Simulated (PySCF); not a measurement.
How do the members of this family differ from one of them?

PySCF, PBE0/def2-SVPD, density fitting, gas phase; each molecule at its own PBE0-D3(BJ)/def2-SVP geometry, one conformer. Singlet excitations by full TDDFT with frozen cores and triplets by Tamm–Dancoff TDDFT. 

Torsions of the conformers computed, which needn't be the lowest (atom-mapped SMILES):
- `[CH3:1][O:2][B:3]([O:4][CH3:5])[CH:6]1[CH2:7][SiH2:8][CH2:9]1`: C1–O2–B3–O4 -179°, O2–B3–O4–C5 0°, O2–B3–C6–C7 -70°
- `[CH3:1]/[N:2]=[CH:3]/[CH:4]1[CH2:5][SiH2:6][CH2:7]1`: N2–C3–C4–C5 112°
- `[F:1][C:2]([F:3])([F:4])[C:5]([F:6])([F:7])[CH:8]1[CH2:9][SiH2:10][CH2:11]1`: F1–C2–C5–F6 -60°, C2–C5–C8–C9 177°
- `[CH3:1][S:2][CH:3]1[CH2:4][SiH2:5][CH2:6]1`: C1–S2–C3–C4 179°
- `[cH:1]1[cH:2][cH:3][c:4]([CH:5]2[CH2:6][SiH2:7][CH2:8]2)[n:9][cH:10]1`: C3–C4–C5–C6 -58°
- `[CH2:1]=[C:2]([CH3:3])[CH:4]1[CH2:5][SiH2:6][CH2:7]1`: C1–C2–C4–C5 3°
- `[SiH3:1][O:2][CH:3]1[CH2:4][SiH2:5][CH2:6]1`: Si1–O2–C3–C4 69°
- `[CH3:1][C:2](=[S:3])[CH:4]1[CH2:5][SiH2:6][CH2:7]1`: C1–C2–C4–C5 -169°
- `[cH:1]1[cH:2][cH:3][c:4]([CH:5]2[CH2:6][SiH2:7][CH2:8]2)[cH:9][cH:10]1`: C3–C4–C5–C6 58°
- `[cH:1]1[cH:2][c:3]([CH:4]2[CH2:5][SiH2:6][CH2:7]2)[cH:8][cH:9][n:10]1`: C2–C3–C4–C5 -57°
- `[O:1]=[S:2](=[O:3])([OH:4])[CH:5]1[CH2:6][SiH2:7][CH2:8]1`: O1–S2–C5–C6 62°, H–O4–S2–O1 -139°
- `[CH3:1][C:2](=[O:3])[NH:4][CH:5]1[CH2:6][SiH2:7][CH2:8]1`: C1–C2–N4–C5 180°, C2–N4–C5–C6 -120°

Reference: `BC1C[SiH2]C1`, with HOMO energy -7.42 eV, LUMO energy -0.24 eV, lowest singlet excitation 5.84 eV, lowest triplet excitation 5.36 eV, mean polarisability 76.1 au and dipole moment 1.42 D.

Changes against it:

```csv
molecule,Δ HOMO energy (eV),Δ LUMO energy (eV),Δ lowest singlet excitation (eV),Δ lowest triplet excitation (eV),Δ mean polarisability (au),Δ dipole moment (D)
CSC1C[SiH2]C1,+1.16,+0.34,-0.71,-0.62,+21.0,+0.06
c1ccc(C2C[SiH2]C2)nc1,+0.15,-0.53,-0.97,-1.26,+47.3,+0.13
C=C(C)C1C[SiH2]C1,+0.38,+0.46,+0.63,-1.09,+22.5,-0.96
[SiH3]OC1C[SiH2]C1,-0.42,+0.48,+0.93,+1.11,+16.8,-0.70
CC(=S)C1C[SiH2]C1,+1.09,-1.74,-3.24,-3.23,+31.9,+1.22
c1ccc(C2C[SiH2]C2)cc1,+0.44,-0.14,-0.49,-1.36,+52.6,-0.97
C#CC1C[SiH2]C1,-0.14,+0.29,+0.33,-0.22,+8.5,-1.00
c1cc(C2C[SiH2]C2)ccn1,+0.10,-0.62,-0.99,-1.18,+46.5,+1.22
O=S(=O)(O)C1C[SiH2]C1,-1.22,+0.10,+1.36,+1.40,+13.2,+2.39
CC#CC1C[SiH2]C1,+0.36,+0.45,+0.15,-0.24,+24.2,-0.84
CC(=O)NC1C[SiH2]C1,+0.15,+0.39,-0.15,-0.16,+23.1,+2.35
```

Rows whose labels were lost:

```json
{"row": "P", "Δ HOMO energy (eV)": "-1.19", "Δ LUMO energy (eV)": "+0.21", "Δ lowest singlet excitation (eV)": "+1.37", "Δ lowest triplet excitation (eV)": "+1.35", "Δ mean polarisability (au)": "+11.4", "Δ dipole moment (D)": "+0.93"}
{"row": "Q", "Δ HOMO energy (eV)": "+0.25", "Δ LUMO energy (eV)": "+0.05", "Δ lowest singlet excitation (eV)": "-0.72", "Δ lowest triplet excitation (eV)": "-1.04", "Δ mean polarisability (au)": "+20.5", "Δ dipole moment (D)": "+0.01"}
{"row": "R", "Δ HOMO energy (eV)": "0.00", "Δ LUMO energy (eV)": "+0.50", "Δ lowest singlet excitation (eV)": "+0.53", "Δ lowest triplet excitation (eV)": "+0.71", "Δ mean polarisability (au)": "+30.4", "Δ dipole moment (D)": "+0.25"}
```

Task: Which row belongs to which of `COB(OC)C1C[SiH2]C1`, `C/N=C/C1C[SiH2]C1` and `FC(F)(F)C(F)(F)C1C[SiH2]C1`?

Result: P = `FC(F)(F)C(F)(F)C1C[SiH2]C1`, Q = `C/N=C/C1C[SiH2]C1` and R = `COB(OC)C1C[SiH2]C1`. P and Q are told apart most clearly by the lowest triplet excitation (+1.35 against -1.04 eV); P and R are told apart most clearly by the mean polarisability (+11.4 against +30.4 au); Q and R are told apart most clearly by the lowest triplet excitation (-1.04 against +0.71 eV).

Task: Which row has the smallest HOMO–LUMO gap and which the largest, and does the HOMO or the LUMO shift more there?

Result: Smallest, counted from the reference: `CC(=S)C1C[SiH2]C1`, -2.83 eV (HOMO +1.09, LUMO -1.74), the larger shift being that of the LUMO. Largest: P, +1.40 eV (HOMO -1.19, LUMO +0.21), the larger shift being that of the HOMO.

Task: Fit a straight line for the change of the lowest singlet excitation against that of the lowest triplet excitation over the labelled rows, and test it on P, Q and R.

Result: Over the 11 labelled rows the slope is 0.891 eV/eV, the intercept +0.27 eV, r = 0.90 and the standard error 0.57 eV. P: predicted +1.47, computed +1.37 eV; Q: predicted -0.66, computed -0.72 eV; R: predicted +0.90, computed +0.53 eV. The mean miss is 0.18 eV, against 0.97 eV for guessing the labelled rows' mean: the line carries over to these rows.

Cost: 15 timed runs behind this (TDDFT PBE0/def2-SVPD; inputs of 14 to 22 atoms) took 73 s to 17 min of wall time each (median 3.7 min), on one thread of various Arm Neoverse processors. The hosts were shared, so the times are rough.
